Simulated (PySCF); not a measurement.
A geometry optimisation on `CC#[N]->[Ga]([CH3])([CH3])[CH3]` (Ga(NCMe)Me3).

Computed with PBE0-D3(BJ)/def2-SVP geometry optimisation, gas phase (PySCF 2.14.0). Start geometry: GFN2-xTB. A driver script takes a list of jobs; this job's settings line and coordinates (Å) are shown.

Command:
```bash
OMP_NUM_THREADS=1 python probes_run.py task.json out
```

Input:
```
{"job": {"xc": "PBE0", "basis": "def2-SVP", "d3": "d3bj", "grid": 1, "maxiter": 40, "shake": 0.03, "kind": "geom"}, "charge": 0, "multiplicity": 1}
Ga     0.055000    -0.070860    -1.146490
N     -0.007170    -0.026610     0.950180
C     -0.051100    -0.022070     2.076510
C      0.108370    -0.010770     3.519580
H      0.492460     0.863040     3.864820
H      0.530880    -0.880800     3.886580
H     -0.989600    -0.048250     3.894380
C      2.062140     0.018010    -1.417310
H      2.282470    -0.042030    -2.403590
H      2.481630    -0.859490    -0.876920
H      2.455670     0.901630    -0.981340
C     -0.993480     1.769030    -1.340340
H     -1.182990     2.079560    -2.443020
H     -0.550540     2.600160    -0.833140
H     -2.042510     1.681650    -0.961110
C     -1.020970    -1.703060    -1.372020
H     -1.987780    -1.697420    -0.901190
H     -0.488670    -2.583880    -0.985070
H     -1.216560    -1.974380    -2.445910
```

Q: Estimate the output.

A: 
```
step   0  E = -2176.34432677  max force = 0.107830
step   1  E = -2176.37613260  max force = 0.015618
step   2  E = -2176.37793211  max force = 0.005283
step   3  E = -2176.37836313  max force = 0.002073
step   4  E = -2176.37842126  max force = 0.001307
step   5  E = -2176.37845287  max force = 0.000426
step   6  E = -2176.37845898  max force = 0.000318
optimisation converged
```

Energies in Eh; «max force» is the largest Cartesian gradient component in Eh/bohr.

Q: How much energy does the optimisation release, in kJ/mol?

A: E(step 0) − E(last step) = 0.034132 Eh, which is 89.6 kJ/mol.

Q: Give the first gradient maximum in eV/Å.

A: With 1 Eh/bohr = 51.422 eV/Å, 5.545 eV/Å.

In short: final energy -2176.37846 Eh after 6 steps; dipole 7.05 D.

Q: Where do the atoms end?

A: 0.115 Å rms from the input after alignment:
```
atom  x, y, z in Å
Ga1    0.0056    0.0068   -1.1638
N2     0.0278   -0.0123    1.0424
C3     0.0129   -0.0204    2.1946
C4    -0.0081   -0.0307    3.6426
H5     0.4722    0.8784    4.0305
H6     0.5316   -0.9112    4.0187
H7    -1.0472   -0.0674    3.9997
C8     1.9749    0.0173   -1.4469
H9     2.2016   -0.0259   -2.5252
H10    2.4646   -0.8511   -0.9776
H11    2.4446    0.9324   -1.0524
C12   -0.9924    1.7122   -1.3982
H13   -1.0840    1.9527   -2.4708
H14   -0.4783    2.5606   -0.9185
H15   -2.0140    1.6532   -0.9897
C16   -0.9908   -1.6955   -1.4249
H17   -1.9831   -1.6639   -0.9467
H18   -0.4451   -2.5666   -1.0286
H19   -1.1556   -1.8753   -2.5006
```

Q: Estimate the wall time. Hardware: one thread, Arm Neoverse V2 (aarch64), shared host with 32 logical CPUs at a one-minute load of 26. And the peak memory of the process?

A: About 1.9 min, with 0.75 GiB resident at the peak, the Python interpreter and its libraries included.
Labels such as C1 count atoms from 1, the log's own numbers from 0.
